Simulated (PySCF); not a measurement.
PySCF input file for C2H3O2, SMILES CC(=O)[O-], charge -1, PBE0/def2-TZVPD. Geometry: PBE0-D3(BJ)/def2-SVPD.

```python
import numpy as np
from pyscf import gto, scf, dft, lo
from pyscf.data import radii
from pyscf.prop.polarizability import rks as pol

mol = gto.M(
    atom='''
    C    -1.33506087   -0.15650007   -0.00894139
    C     0.20585176    0.01772328    0.00032663
    O     0.88499483   -1.02899496   -0.09348883
    O     0.60524761    1.19970571    0.10300587
    H    -1.75542191    0.24792798    0.92561745
    H    -1.62401760   -1.21194034   -0.11560476
    H    -1.76724545    0.43098698   -0.83446039
    ''',
    basis='def2-TZVPD',
    charge=-1,
    spin=0,
    max_memory=1600,
    verbose=4,
)
mf = dft.RKS(mol, xc='pbe0').density_fit(auxbasis='def2-universal-jkfit')
mf.grids.level = 3
mf.conv_tol = 1e-10
mf.max_cycle = 100
mf.kernel()
mf.analyze()

# [left out here: the lines that compute and print the populations, bond orders and multipoles]
```

Output:

```
PySCF version 2.14.0

[INPUT] verbose = 4
[INPUT] num. atoms = 7
[INPUT] num. electrons = 32
[INPUT] charge = -1
[INPUT] spin (= nelec alpha-beta = 2S) = 0
[INPUT] symmetry False subgroup None
[INPUT] Mole.unit = angstrom
[INPUT] Symbol           X                Y                Z      unit          X                Y                Z       unit  Magmom
[INPUT]  1 C     -1.335060870000  -0.156500070000  -0.008941390000 AA   -2.522899403924  -0.295742270775  -0.016896778273 Bohr   0.0
[INPUT]  2 C      0.205851760000   0.017723280000   0.000326630000 AA    0.389003448660   0.033492145229   0.000617241244 Bohr   0.0
[INPUT]  3 O      0.884994830000  -1.028994960000  -0.093488830000 AA    1.672397850356  -1.944518657958  -0.176668284406 Bohr   0.0
[INPUT]  4 O      0.605247610000   1.199705710000   0.103005870000 AA    1.143752220448   2.267115221977   0.194652883523 Bohr   0.0
[INPUT]  5 H     -1.755421910000   0.247927980000   0.925617450000 AA   -3.317266642961   0.468515980817   1.749163476618 Bohr   0.0
[INPUT]  6 H     -1.624017600000  -1.211940340000  -0.115604760000 AA   -3.068948485473  -2.290235321912  -0.218461335096 Bohr   0.0
[INPUT]  7 H     -1.767245450000   0.430986980000  -0.834460390000 AA   -3.339609895384   0.814447355453  -1.576901598898 Bohr   0.0

nuclear repulsion = 112.005919935179
number of shells = 69
number of NR pGTOs = 247
number of NR cGTOs = 181
basis = def2-TZVPD
ecp = {}


[settings echo left out]
init E= -228.635981861234
  HOMO = -0.354065971129657  LUMO = -0.0502132656019576  gap/eV = 8.26825
cycle= 1 E= -228.129297694083  delta_E= 0.507  |g|=  1.1  |ddm|= 2.12
  HOMO = 0.156778294456638  LUMO = 0.161666487025937  gap/eV = 0.13301
cycle= 2 E= -226.192692673531  delta_E= 1.94  |g|= 2.65  |ddm|=  247
  HOMO = -0.121197418857517  LUMO = 0.136718311782378  gap/eV = 7.01824
cycle= 3 E= -228.319587720869  delta_E= -2.13  |g|= 0.417  |ddm|=  247
  HOMO = -0.0590809728138169  LUMO = 0.143855571712898  gap/eV = 5.52218
[...]
MO #116 energy= 2.72675943003288   occ= 0
MO #117 energy= 2.85312820246695   occ= 0
MO #118 energy= 2.86571295180385   occ= 0
MO #119 energy= 2.9584142192248    occ= 0
MO #120 energy= 2.98071464086847   occ= 0
MO #121 energy= 3.00016173186589   occ= 0
MO #122 energy= 3.04999157576671   occ= 0
MO #123 energy= 3.11224007196666   occ= 0
MO #124 energy= 3.26475031534307   occ= 0
MO #125 energy= 3.27883256999867   occ= 0
MO #126 energy= 3.31970926397594   occ= 0
MO #127 energy= 3.36329739850878   occ= 0
MO #128 energy= 3.40764106738878   occ= 0
MO #129 energy= 3.41545111469618   occ= 0
MO #130 energy= 3.43810810752809   occ= 0
MO #131 energy= 3.47736124311645   occ= 0
MO #132 energy= 3.50178115734919   occ= 0
MO #133 energy= 3.5096622638937    occ= 0
MO #134 energy= 3.61937440636068   occ= 0
MO #135 energy= 3.63166952802472   occ= 0
MO #136 energy= 3.66663591168063   occ= 0
MO #137 energy= 3.69511290581694   occ= 0
MO #138 energy= 3.70399627027505   occ= 0
MO #139 energy= 3.77402712528533   occ= 0
MO #140 energy= 3.78546737688568   occ= 0
MO #141 energy= 3.87190617089694   occ= 0
MO #142 energy= 3.9666223503549    occ= 0
MO #143 energy= 3.99244519707718   occ= 0
MO #144 energy= 4.10414872887377   occ= 0
MO #145 energy= 4.13334878104739   occ= 0
MO #146 energy= 4.25450744124641   occ= 0
MO #147 energy= 4.43158242539716   occ= 0
MO #148 energy= 4.58554223816611   occ= 0
MO #149 energy= 4.67970483269386   occ= 0
MO #150 energy= 4.71592803684636   occ= 0
MO #151 energy= 4.89006157148544   occ= 0
MO #152 energy= 4.93610234527991   occ= 0
MO #153 energy= 5.05432080542452   occ= 0
MO #154 energy= 5.41726005453916   occ= 0
MO #155 energy= 5.44498747984412   occ= 0
MO #156 energy= 5.45479128390912   occ= 0
MO #157 energy= 5.46111076995465   occ= 0
MO #158 energy= 5.62470999535818   occ= 0
MO #159 energy= 5.791756713492     occ= 0
MO #160 energy= 5.82487171867443   occ= 0
MO #161 energy= 5.85931626158848   occ= 0
MO #162 energy= 6.12600404040925   occ= 0
MO #163 energy= 6.3890599708918    occ= 0
MO #164 energy= 6.39295354608014   occ= 0
MO #165 energy= 6.41366058139551   occ= 0
MO #166 energy= 6.7261496027371    occ= 0
MO #167 energy= 6.76682321831236   occ= 0
MO #168 energy= 6.77040855044895   occ= 0
MO #169 energy= 6.83742960205745   occ= 0
MO #170 energy= 6.84121016696449   occ= 0
MO #171 energy= 7.03507929835479   occ= 0
MO #172 energy= 7.05371587416434   occ= 0
MO #173 energy= 7.15163599629544   occ= 0
MO #174 energy= 7.31210887962367   occ= 0
MO #175 energy= 7.43969637460467   occ= 0
MO #176 energy= 7.52493348477753   occ= 0
MO #177 energy= 7.52837163493938   occ= 0
MO #178 energy= 22.6942776134251   occ= 0
MO #179 energy= 23.8738499508988   occ= 0
MO #180 energy= 44.4134034501971   occ= 0
MO #181 energy= 44.5399803394738   occ= 0
 ** Mulliken pop on meta-lowdin orthogonal AOs  **
 ** Mulliken pop  **
pop of  0 C 1s            1.99990
pop of  0 C 2s            1.06953
pop of  0 C 3s            0.00263
pop of  0 C 4s            0.00213
pop of  0 C 5s            0.00038
pop of  0 C 6s            0.00022
pop of  0 C 2px           1.10722
pop of  0 C 2py           1.10317
pop of  0 C 2pz           1.10842
pop of  0 C 3px           0.00269
pop of  0 C 3py           0.00391
pop of  0 C 3pz           0.00121
pop of  0 C 4px           0.00099
pop of  0 C 4py           0.00051
pop of  0 C 4pz           0.00008
pop of  0 C 3dxy          0.00304
pop of  0 C 3dyz          0.00109
pop of  0 C 3dz^2         0.00092
pop of  0 C 3dxz          0.00073
pop of  0 C 3dx2-y2       0.00119
pop of  0 C 4dxy          0.00202
pop of  0 C 4dyz          0.00092
pop of  0 C 4dz^2         0.00076
pop of  0 C 4dxz          0.00006
pop of  0 C 4dx2-y2       0.00032
pop of  0 C 5dxy          0.00122
pop of  0 C 5dyz          0.00058
pop of  0 C 5dz^2         0.00025
pop of  0 C 5dxz          0.00014
pop of  0 C 5dx2-y2       0.00060
pop of  0 C 4f-3          0.00029
pop of  0 C 4f-2          0.00014
pop of  0 C 4f-1          0.00069
pop of  0 C 4f+0          0.00006
pop of  0 C 4f+1          0.00040
pop of  0 C 4f+2          0.00006
pop of  0 C 4f+3          0.00079
pop of  1 C 1s            1.99992
pop of  1 C 2s            0.86253
pop of  1 C 3s            0.01186
pop of  1 C 4s            0.00086
pop of  1 C 5s            0.00041
pop of  1 C 6s            0.00010
pop of  1 C 2px           0.90394
pop of  1 C 2py           0.83487
pop of  1 C 2pz           0.82210
pop of  1 C 3px           0.01071
pop of  1 C 3py           0.01439
pop of  1 C 3pz           0.00145
pop of  1 C 4px           0.00030
pop of  1 C 4py           0.00127
pop of  1 C 4pz           0.00006
pop of  1 C 3dxy          0.00470
pop of  1 C 3dyz          0.01140
pop of  1 C 3dz^2         0.00134
pop of  1 C 3dxz          0.00068
pop of  1 C 3dx2-y2       0.00653
pop of  1 C 4dxy          0.00097
pop of  1 C 4dyz          0.00079
pop of  1 C 4dz^2         0.00011
pop of  1 C 4dxz          0.00026
pop of  1 C 4dx2-y2       0.00026
pop of  1 C 5dxy          0.00083
pop of  1 C 5dyz          0.00158
pop of  1 C 5dz^2         0.00017
pop of  1 C 5dxz          0.00002
pop of  1 C 5dx2-y2       0.00122
pop of  1 C 4f-3          0.00040
pop of  1 C 4f-2          0.00005
pop of  1 C 4f-1          0.00082
pop of  1 C 4f+0          0.00052
pop of  1 C 4f+1          0.00039
pop of  1 C 4f+2          0.00012
pop of  1 C 4f+3          0.00128
pop of  2 O 1s            1.99995
pop of  2 O 2s            1.71044
pop of  2 O 3s            0.01041
pop of  2 O 4s            0.00195
pop of  2 O 5s            0.00105
pop of  2 O 6s            0.00041
pop of  2 O 2px           1.74793
pop of  2 O 2py           1.59375
pop of  2 O 2pz           1.57166
pop of  2 O 3px           0.00938
pop of  2 O 3py           0.00572
pop of  2 O 3pz           0.00516
pop of  2 O 4px           0.00039
pop of  2 O 4py           0.00113
pop of  2 O 4pz           0.00008
pop of  2 O 5px           0.00058
pop of  2 O 5py           0.00061
pop of  2 O 5pz           0.00007
pop of  2 O 3dxy          0.00536
pop of  2 O 3dyz          0.00130
pop of  2 O 3dz^2         0.00194
pop of  2 O 3dxz          0.00110
pop of  2 O 3dx2-y2       0.00201
pop of  2 O 4dxy          0.00084
pop of  2 O 4dyz          0.00015
pop of  2 O 4dz^2         0.00038
pop of  2 O 4dxz          0.00009
pop of  2 O 4dx2-y2       0.00040
pop of  2 O 5dxy          0.00032
pop of  2 O 5dyz          0.00114
pop of  2 O 5dz^2         0.00015
pop of  2 O 5dxz          0.00012
pop of  2 O 5dx2-y2       0.00112
pop of  2 O 4f-3          0.00014
pop of  2 O 4f-2          0.00013
pop of  2 O 4f-1          0.00014
pop of  2 O 4f+0          0.00005
pop of  2 O 4f+1          0.00006
pop of  2 O 4f+2          0.00002
pop of  2 O 4f+3          0.00048
pop of  3 O 1s            1.99995
pop of  3 O 2s            1.71062
pop of  3 O 3s            0.01037
pop of  3 O 4s            0.00186
pop of  3 O 5s            0.00103
pop of  3 O 6s            0.00043
pop of  3 O 2px           1.81922
pop of  3 O 2py           1.51698
pop of  3 O 2pz           1.58360
pop of  3 O 3px           0.01222
pop of  3 O 3py           0.00343
pop of  3 O 3pz           0.00517
pop of  3 O 4px           0.00040
pop of  3 O 4py           0.00120
pop of  3 O 4pz           0.00011
pop of  3 O 5px           0.00043
pop of  3 O 5py           0.00085
pop of  3 O 5pz           0.00011
pop of  3 O 3dxy          0.00306
pop of  3 O 3dyz          0.00185
pop of  3 O 3dz^2         0.00192
pop of  3 O 3dxz          0.00056
pop of  3 O 3dx2-y2       0.00429
pop of  3 O 4dxy          0.00079
pop of  3 O 4dyz          0.00011
pop of  3 O 4dz^2         0.00037
pop of  3 O 4dxz          0.00011
pop of  3 O 4dx2-y2       0.00045
pop of  3 O 5dxy          0.00096
pop of  3 O 5dyz          0.00120
pop of  3 O 5dz^2         0.00014
pop of  3 O 5dxz          0.00003
pop of  3 O 5dx2-y2       0.00053
pop of  3 O 4f-3          0.00026
pop of  3 O 4f-2          0.00007
pop of  3 O 4f-1          0.00018
pop of  3 O 4f+0          0.00005
pop of  3 O 4f+1          0.00002
pop of  3 O 4f+2          0.00008
pop of  3 O 4f+3          0.00035
pop of  4 H 1s            0.89474
pop of  4 H 2s            0.00343
pop of  4 H 3s            0.00178
pop of  4 H 2px           0.00087
pop of  4 H 2py           0.00043
pop of  4 H 2pz           0.00044
pop of  4 H 3px           0.00105
pop of  4 H 3py           0.00089
pop of  4 H 3pz           0.00027
pop of  5 H 1s            0.90010
pop of  5 H 2s            0.00380
pop of  5 H 3s            0.00185
pop of  5 H 2px           0.00100
pop of  5 H 2py           0.00085
pop of  5 H 2pz           0.00018
pop of  5 H 3px           0.00157
pop of  5 H 3py           0.00033
pop of  5 H 3pz           0.00042
pop of  6 H 1s            0.89487
pop of  6 H 2s            0.00345
pop of  6 H 3s            0.00178
pop of  6 H 2px           0.00088
pop of  6 H 2py           0.00052
pop of  6 H 2pz           0.00037
pop of  6 H 3px           0.00107
pop of  6 H 3py           0.00080
pop of  6 H 3pz           0.00035
 [note: PySCF takes these on meta-Lowdin orbitals]
 ** Mulliken atomic charges  **
charge of    0C =     -0.41927
charge of    1C =      0.50079
charge of    2O =     -0.67810
charge of    3O =     -0.68534
charge of    4H =      0.09609
charge of    5H =      0.08992
charge of    6H =      0.09592

WARN: System has nonzero charge -1; the dipole moment is origin-dependent.
Location of origin: [0. 0. 0.]

Dipole moment(X, Y, Z, Debye): -3.60806, -0.42819, -0.02419
Mulliken charges [-0.412   0.3649 -0.6648 -0.6732  0.1154  0.1508  0.1189] spin [0. 0. 0. 0. 0. 0. 0.]
lowdin charges [-0.0842 -0.8238 -0.1165 -0.1212  0.0502  0.0456  0.05  ] spin [0. 0. 0. 0. 0. 0. 0.]
meta_lowdin charges [-0.4193  0.5008 -0.6781 -0.6853  0.0961  0.0899  0.0959] spin [0. 0. 0. 0. 0. 0. 0.]
IAO charges [-0.5063  0.529  -0.6936 -0.7027  0.1268  0.1203  0.1266] spin [0. 0. 0. 0. 0. 0. 0.]
bond order C1-C2: Mayer 0.965, Wiberg (Lowdin) 1.160
bond order C1-O3: Mayer 0.053, Wiberg (Lowdin) 0.374
bond order C2-O3: Mayer 1.530, Wiberg (Lowdin) 2.617
bond order C1-O4: Mayer 0.030, Wiberg (Lowdin) 0.383
bond order C2-O4: Mayer 1.531, Wiberg (Lowdin) 2.610
bond order O3-O4: Mayer 0.030, Wiberg (Lowdin) 0.558
bond order C1-H5: Mayer 0.961, Wiberg (Lowdin) 0.885
bond order C2-H5: Mayer 0.062, Wiberg (Lowdin) 0.162
bond order C1-H6: Mayer 1.010, Wiberg (Lowdin) 0.891
bond order C2-H6: Mayer 0.032, Wiberg (Lowdin) 0.150
bond order H5-H6: Mayer 0.020, Wiberg (Lowdin) 0.116
bond order C1-H7: Mayer 0.962, Wiberg (Lowdin) 0.886
bond order C2-H7: Mayer 0.060, Wiberg (Lowdin) 0.161
bond order H5-H7: Mayer 0.034, Wiberg (Lowdin) 0.119
bond order H6-H7: Mayer 0.019, Wiberg (Lowdin) 0.116
dipole / D [-3.6081 -0.4282 -0.0242] traceless quadrupole (Buckingham) / D A [[-2.0171  0.5752  0.0871]
 [ 0.5752 -6.5162 -1.3327]
 [ 0.0871 -1.3327  8.5333]]
ESP charges [-0.6483  1.0714 -0.8691 -0.8741  0.1073  0.1058  0.1071]
Isotropic polarizability 45.8041687535
Polarizability anisotropy 17.8289046661
```

The run converged.
